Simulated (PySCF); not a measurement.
Assigning NMR signals

Structure with atom numbers: `[BH3-:1][NH2+:2][CH:3]1[CH2:4][CH2:5][CH2:6]1`. Each H is labelled by its parent atom. Ha(C4), Ha(C5), Ha(C6) are cis to N2 on the ring; Hb(C4), Hb(C5), Hb(C6) are trans to N2 on the ring.

Averaged over atoms made equivalent by symmetry, fast rotation or ring inversion, a single conformation, relativity neglected, no solvent. PBE0-D3(BJ)/def2-SVP geometry; PBE/pcSseg-1 with gauge-including orbitals; J couplings at B3LYP/pcJ-1 (spin–dipole term only in couplings to heteroatoms); PySCF 2.14.0 with density-fitted response routines.

Chemical shifts δ = σref − σ; 13C and 1H against TMS, all at this level.

**Question.** Assign these signals to the numbered atoms. 13C{1H} NMR (computed): δ 55.5 (CH), 32.8 (CH2), 16.7 (CH2).

**Answer.** 
55.5 → C3, sp3 CH bonded to N: deshielded by the electronegative neighbour
32.8 → C4/C6, sp3 CH2 in a ring: saturated and bonded to C and H only
16.7 → C5, sp3 CH2 in a ring

**Question.** Assign these signals to the numbered atoms. 1H NMR (400 MHz, computed): δ 3.10 (m, 1H), 2.69 (br s, 2H), 2.35 (m, 2H), 1.94 (br, 3H), 1.66 (m, 1H), 1.65 (m, 1H), 1.57 (m, 2H).

**Answer.** 
| δ (ppm) | atoms | environment | reason |
| --- | --- | --- | --- |
| 3.10 | H(C3) | hydrogen on an sp3 CH bonded to N | its carbon carries N, an electronegative neighbour |
| 2.69 | H(N2) | hydrogen on a donor nitrogen of a Lewis adduct | exchangeable, gas-phase position |
| 2.35 | Hb(C4)/Hb(C6) | hydrogen on an sp3 CH2 in a ring | – |
| 1.94 | H(B1) | hydrogen on a boron bonded to N | – |
| 1.66 | Ha(C5) | hydrogen on an sp3 CH2 in a ring | far from electronegative atoms and π systems |
| 1.65 | Hb(C5) | hydrogen on an sp3 CH2 in a ring | – |
| 1.57 | Ha(C4)/Ha(C6) | hydrogen on an sp3 CH2 in a ring | – |

Ha(C5) and Hb(C5); Hb(C5) and Ha(C4)/Ha(C6) lie closer than the usual error of such a calculation, so a measured spectrum could show them in the other order.

The OH or NH signal is concentration- and solvent-dependent in practice; the value given is the gas-phase one. Hydrogens on boron are broadened and split by 11B (spin 3/2, 80 %) and 10B (spin 3). Splittings below 1 Hz are ignored in the labels, and close J values are merged. Couplings among chemically equivalent protons are left out too, so labels in AA′BB′ or AA′XX′ sets are apparent multiplicities. Unscaled 3J(H,H) at this level run about 10 % above measured values. Shifts are as computed. Against solution values, carbons near 30 ppm lie about +2 ppm off and those near 130 ppm about +2 ppm. Of 1211 compounds with measured shifts, 218 miss one by over three times the rms of a fit or turn the order of signals round; such compounds aren't used in these exercises. Couplings to exchangeable protons are dropped. Across freely rotating sp3–sp3 bonds, 3J(H,H) is taken as (2 J gauche + J anti)/3 from the one conformer, which assumes equal rotamer populations. Vicinal couplings across rotatable single bonds and in flexible rings belong to the one computed conformer; a conformer average would change them.

Wall times with 18 atoms in the input: PBE/pcSseg-1 NMR shielding, 28 s; B3LYP/pcJ-1 indirect spin-spin coupling, 75 s. They ran on one thread (processor not recorded). The times give a sense of scale, and aren't a controlled comparison.
